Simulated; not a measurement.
Isolated molecules relaxed with PBE0-D4/def2-TZVP; ΔE leaves out vibrations. CBS: MP2 limit from def2 TZ/QZ plus the TZ coupled-cluster correction, frozen cores. Functionals use def2-TZVPP. B3LYP here is the variant with VWN-RPA as its local correlation; programs differ in this. HSE06 is defined as in plane-wave codes. Elements past krypton have def2 core potentials. For Ga, In outer-core shells are correlated without core-valence functions, which leaves a few kJ/mol of doubt a bond. Scalar relativity is left out up to krypton. One conformer a species, not always the lowest.

`C[O][In]([CH3])[F]` + `N[SiH2][GaH2]` → `CN[SiH2][GaH2]` + `[CH3][In]([OH])[F]`  (substitution at a C–O bond)

`C[O][In]([CH3])[F]`:

```xyz
11

C    -0.012   -1.827    1.577
O    -0.071   -0.448    1.296
In    0.023    0.264   -0.534
C    -0.032    2.231   -1.312
F     0.201   -1.294   -1.718
H     0.090   -2.450    0.682
H    -0.923   -2.136    2.104
H     0.842   -2.034    2.234
H    -0.924    2.741   -0.951
H    -0.045    2.178   -2.399
H     0.851    2.775   -0.978
```

`N[SiH2][GaH2]`:

```xyz
9

N    -0.707    1.502    0.116
Si   -0.547   -0.164    0.542
Ga    1.145   -1.180   -0.842
H     0.118    2.037   -0.100
H    -1.399    2.079    0.569
H    -1.876   -0.813    0.347
H    -0.198   -0.424    1.980
H     2.194   -0.296   -1.622
H     1.269   -2.742   -0.991
```

`CN[SiH2][GaH2]`:

Z-matrix (Å, degrees):
```
C
N 1 1.448
H 1 1.094 2 110.9
H 1 1.099 2 113.7 3 -122.0
H 1 1.093 2 109.4 3 117.9
Si 2 1.723 1 123.1 3 -156.8
H 2 1.007 1 113.6 3 51.0
Ga 6 2.409 2 109.0 1 177.6
H 6 1.493 2 107.8 1 55.8
H 6 1.504 2 114.4 1 -59.9
H 8 1.578 6 120.7 2 15.7
H 8 1.574 6 122.1 2 -164.9
```

`[CH3][In]([OH])[F]`:

Z-matrix (Å, degrees):
```
C
In 1 2.126
H 1 1.090 2 109.6
H 1 1.088 2 108.5 3 120.0
H 1 1.090 2 109.7 3 -119.9
O 2 1.973 1 135.6 3 61.7
F 2 1.952 1 118.5 3 -118.3
H 6 0.960 2 113.5 1 0.0
```

```
             level  ΔE (kJ/mol)  difference from CCSD(T)/CBS
          B3LYP-D4        -13.8                          3.1
          HSE06-D4        -17.1                         -0.2
           ωB97M-V        -15.5                          1.4
               PBE        -15.1                          1.8
             HSE06        -16.1                          0.8
RPA@PBE/def2-TZVPP        -14.5                          2.4
     CCSD/def2-SVP        -13.4                          3.5
     HF/def2-TZVPP         -9.8                          7.1
    MP2/def2-QZVPP        -20.1                         -3.2
      HF/CBS(def2)         -9.9                          7.0
       CCSD(T)/CBS        -16.9                            0
```

Largest T1 diagnostic among the species: 0.016.

At CCSD(T), def2-SVP lies +3.1 kJ/mol from the extrapolated value and def2-TZVPP +0.9 kJ/mol. Leaving LDA and LC-ωPBE aside and taking each functional with its dispersion term where it has one, the values, not all of them listed here, spread over 7.1 kJ/mol, from revPBE-D4 to B97M-V. In def2-TZVPP, CCSD(T) changes the Hartree–Fock value by −6.2 kJ/mol (the triples alone add −0.4 kJ/mol) and MP2 changes it by −9.8 kJ/mol.

CCSD(T)/CBS has its own doubt, a few kJ/mol and more with outer-core shells, so smaller differences from it don't rank the levels.

Wall-clock times of runs on species here (8 to 12 atoms): revPBE-D4/def2-TZVPP single point (4 runs), 2 to 3 s each on 2 to 4 threads; PBE-D4/def2-TZVPP single point (4 runs), 2.5 to 3.7 s each on 2 to 4 threads; B3LYP-D4/def2-TZVPP single point (4 runs), 4.6 to 8.5 s each on 2 to 4 threads; B97M-V/def2-TZVPP single point (4 runs), 9 to 12 s each on 2 to 4 threads; PBE0-D4/def2-TZVP relaxation (4 runs), 24 to 54 s each on 2 to 4 threads, plus one NVIDIA H100 GPU for one of the runs; PBE0-D4/def2-TZVP vibrational analysis (4 runs), 1.7 to 2.9 min each on 2 to 4 threads, plus one NVIDIA H100 GPU for one of the runs. They ran on AMD EPYC 7R13 or Arm Neoverse V2 (where recorded). Some hosts and some GPUs were shared with other jobs. The program was a development build.
